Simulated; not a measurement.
Te₂Ru₃C₉O₉⁻, that is Ru3(CO)9Te2 with one electron more. The state is a doublet with charge -1. Geometry PBE-D4/def2-SVP, that of the neutral singlet; atoms count from 1.

```xyz
23

Ru    0.366    0.838   -0.947
C     2.215    1.200   -1.115
O     3.327    1.513   -1.241
C    -0.315    2.601   -0.848
O    -0.645    3.715   -0.827
C     0.073    0.659   -2.801
O    -0.089    0.580   -3.948
Ru   -1.971    0.496    0.744
C    -2.825   -0.562    2.031
O    -3.358   -1.227    2.819
C    -2.361    2.171    1.564
O    -2.617    3.176    2.080
C    -3.406    0.634   -0.504
O    -4.274    0.722   -1.265
Ru    1.536   -1.486    0.342
C     2.156   -2.502   -1.146
O     2.534   -3.113   -2.055
C     1.290   -2.891    1.556
O     1.131   -3.769    2.297
C     3.293   -1.023    0.914
O     4.363   -0.766    1.276
Te   -0.955   -1.545   -0.716
Te    0.532    0.579    1.790
```

In the def2 sets Ru, Te take a core potential; there is no spin–orbit coupling. Single mean-field runs in def2-TZVP are fitted with def2-universal-jkfit.

(1) Estimate the Mulliken populations from the PBE0/def2-TZVP orbitals of the program.

(2) Where does the spin sit?

(3) And the Mayer bond orders between heavy atoms (over 0.3)?

Results:

(1) 
```csv
atom,charge (e),spin (α − β),d electrons
Ru1,0.13,-0.11,6.75
C2,0.02,-0.01,–
O3,-0.15,0.00,–
C4,0.02,-0.01,–
O5,-0.16,0.00,–
C6,0.02,-0.01,–
O7,-0.16,0.00,–
Ru8,0.14,0.28,6.76
C9,0.03,0.06,–
O10,-0.16,-0.01,–
C11,0.00,0.02,–
O12,-0.15,0.01,–
C13,0.01,0.02,–
O14,-0.15,0.01,–
Ru15,0.14,0.27,6.76
C16,0.01,0.02,–
O17,-0.15,0.01,–
C18,0.03,0.06,–
O19,-0.16,-0.01,–
C20,0.00,0.02,–
O21,-0.15,0.01,–
Te22,-0.10,0.25,–
Te23,-0.07,0.12,–
```
Mulliken values depend strongly on the basis.

(2) Summed by element: Ru 0.44, C 0.18, O 0.01, Te 0.37, of 1 unpaired in all. Largest on single atoms: Ru8 0.28, Ru15 0.27, Te22 0.25.

(3) Ru1–C2 1.10 (1.89 Å); Ru1–C4 1.10 (1.89 Å); Ru1–C6 1.10 (1.89 Å); Ru1–Ru8 0.31 (2.91 Å); Ru1–Ru15 0.32 (2.90 Å); Ru1–Te22 0.62 (2.73 Å); Ru1–Te23 0.74 (2.75 Å); Ru8–C9 1.14 (1.87 Å); Ru8–C11 1.06 (1.91 Å); Ru8–C13 1.07 (1.91 Å); Ru8–Te22 0.79 (2.71 Å); Ru8–Te23 0.76 (2.71 Å); Ru15–C16 1.07 (1.91 Å); Ru15–C18 1.14 (1.87 Å); Ru15–C20 1.06 (1.90 Å); Ru15–Te22 0.79 (2.71 Å); Ru15–Te23 0.76 (2.71 Å); C2–O3 2.16 (1.16 Å); C4–O5 2.16 (1.16 Å); C6–O7 2.17 (1.16 Å); C9–O10 2.16 (1.16 Å); C11–O12 2.18 (1.16 Å); C13–O14 2.18 (1.16 Å); C16–O17 2.18 (1.16 Å); C18–O19 2.16 (1.16 Å); C20–O21 2.18 (1.16 Å).
